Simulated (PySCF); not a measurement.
A side-by-side comparison of computed properties.

First species: C3H5NOSi.
Atom-mapped SMILES: `[N:1]#[C:2][CH2:3][C:4](=[O:5])[SiH3:6]` (hydrogens: H7, H8 on C3; H9, H10, H11 on Si6)

Geometry (GFN2-xTB, Å), atoms numbered from 1 in this order:
```xyz
11
C3H5NOSi angstrom
N     -1.730    1.894   -0.848
C     -1.529    0.833   -0.473
C     -1.257   -0.487    0.023
C      0.089   -0.515    0.755
O      0.163   -0.955    1.874
Si     1.632    0.190   -0.160
H     -1.191   -1.178   -0.823
H     -2.062   -0.804    0.693
H      1.323    0.186   -1.589
H      2.740   -0.701    0.167
H      1.827    1.539    0.356
```

Second species: C₄H₇N₂P.
Geometry (GFN2-xTB, Å), atoms numbered from 1 in this order:
```xyz
14
C4H7N2P angstrom
C     -1.891    0.699    0.055
C     -1.137   -0.633    0.071
C      0.333   -0.411    0.187
N      1.061   -0.136   -0.914
N      2.350    0.097   -0.748
C      2.655    0.013    0.519
P      1.326   -0.376    1.607
H     -1.586    1.305   -0.796
H     -2.962    0.527   -0.008
H     -1.680    1.256    0.965
H     -1.475   -1.227    0.922
H     -1.356   -1.190   -0.845
H      0.685   -0.104   -1.852
H      3.675    0.179    0.815
```

Levels: wB97X-D/def2-SVPD for dipole moment, HOMO energy, LUMO energy, HOMO–LUMO gap, static isotropic polarisability and electronic spatial extent ⟨r²⟩ about the centre of nuclear charge; TDDFT wB97X-D/def2-SVPD for lowest singlet excitation; TDA wB97X-D/def2-SVPD for lowest triplet excitation (Tamm–Dancoff); GFN2-xTB for rotational constant A and rotational constant C. Geometries: GFN2-xTB. All species are isolated and taken at one optimised geometry, non-relativistic unless stated. Electronic properties by PySCF.

Dipoles, sizes and rotational constants follow the conformer. The torsions of the flexible species, by atom-mapped SMILES:
- `[N:1]#[C:2][CH2:3][C:4](=[O:5])[SiH3:6]`: C2–C3–C4–O5 127°
- `[CH3:1][CH2:2][c:3]1[nH:4][n:5][cH:6][p:7]1`: C1–C2–C3–N4 -83°

(1) Which of the two has the higher T1 energy, and by how much?

(2) Which of the two has the higher static isotropic polarisability, and by how much?

(3) Which of the two has the higher HOMO energy, and by how much?

(4) Which of the two has the higher rotational constant C, and by how much?

(5) Which of the two has the higher LUMO energy, and by how much?

(6) Which of the two has the higher HOMO–LUMO gap, and by how much?

(7) Which has the higher S1 energy?

(8) Which of the two has the higher dipole moment, and by how much?

Results:

(1) The second: 3.89 eV against 2.93 eV, a difference of 0.96 eV.

(2) The second: 83.3 au against 67.7 au, a difference of 15.6 au.

(3) The second: -8.54 eV against -9.53 eV, a difference of 0.99 eV.

(4) The first: 1.548 GHz against 1.384 GHz, a difference of 0.164 GHz.

(5) The second: 1.25 eV against -0.15 eV, a difference of 1.40 eV.

(6) The second: 9.79 eV against 9.38 eV, a difference of 0.41 eV.

(7) The second: 5.68 eV against 3.55 eV, a difference of 2.13 eV.

(8) The second: 2.98 D against 2.78 D, a difference of 0.20 D.

On the first: The principal polarisabilities are 56.2, 70.2 and 76.7 au; their mean is the isotropic value. No computed singlet falls in the visible range (750 to 380 nm, 1.65 to 3.26 eV); S1 lies 0.29 eV above its blue end.

On the second: The 8 singlets span 5.68 to 7.18 eV, and their oscillator strengths add up to 0.35. A dipole of 2.98 D is allowed in C1, and pure rotational transitions are dipole-allowed.

Of two timed runs behind this (TDDFT wB97X-D/def2-SVPD; inputs of 11 to 14 atoms), the shorter needed 34 s of wall time and the longer 1.8 min, on one thread (processor not recorded).
